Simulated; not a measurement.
Reactions of FH$_{5}$Si$_{2}$, SMILES `F[SiH2][SiH3]`.

Calculated with an electronic-structure code (gas phase, PBE0-D4/def2-TZVP geometries, no zero-point term in ΔE). CCSD(T)/CBS adds triple-zeta CCSD(T) − MP2 to the extrapolated MP2 energy (def2 sets, frozen cores). This one scheme is used for every species. DFT in def2-TZVPP. Open shells (•) are unrestricted, without spin–orbit coupling. For Ge, Mg, Se outer-core shells are correlated without core-valence functions, which leaves a few kJ/mol of doubt a bond. Scalar relativity is left out up to krypton. One conformer a species, not always the lowest.

```
                                                                  reaction  PBE0-D4 (eV)  CCSD(T)/CBS(def2) (eV)
                        `F[SiH2][SiH3]` + H₂Se → `[SiH3][SiH2][SeH]` + H–F          0.47                    0.55
          `F[SiH2][SiH3]` + `[NH2][GeH3]` → `[SiH3][SiH2][NH][GeH3]` + H–F          0.66                    0.67
      `F[SiH2][SiH3]` + `[BH2][GeH2][OH]` → `[BH2][GeH2][O][SiH2]F` + SiH₄         -1.24                   -1.43
               `F[SiH2][SiH3]` + `N[SiH2]F` → `F[SiH2]N[SiH2][SiH3]` + H–F          0.70                    0.72
                             `F[SiH2][SiH3]` + `OCO` → `OCO[SiH2]F` + SiH₄         -1.02                   -1.20
                             `F[SiH2][SiH3]` + `OBS` → `F[SiH2]OBS` + SiH₄         -1.04                   -1.23
                      `F[SiH2][SiH3]` + `[SiH3]`• → `F[SiH][SiH3]`• + SiH₄         -0.07                   -0.05
        `F[SiH2][SiH3]` + `[OH][Mg][SH]` → `[SiH3][O][Mg][SH]` + `F[SiH3]`         -1.13                   -1.35
`F[SiH2][SiH3]` + `C[SiH](F)[SiH3]` → `C[Si](F)([SiH3])[SiH3]` + `F[SiH3]`         -0.04                   -0.05
               `F[SiH2][SiH3]` + `[SiH3]SS` → `[SiH3]SS[SiH3]` + `F[SiH3]`         -0.61                   -0.71
```

Largest T1 diagnostic: 0.015, for `F[SiH][SiH3]`•.

Wall times of runs on species here (2 to 14 atoms): PBE0-D4/def2-TZVPP single point (24 runs), 0.15 to 6.5 s each on 2 to 4 threads, plus one NVIDIA H100 GPU for one of the runs; PBE0-D4/def2-TZVP vibrational analysis (17 runs), 1.2 s to 3 min each on 2 to 4 threads. They ran on various AMD EPYC, Arm Neoverse and Intel Xeon processors (where recorded). Some hosts and some GPUs were shared with other jobs. The program was a development build.
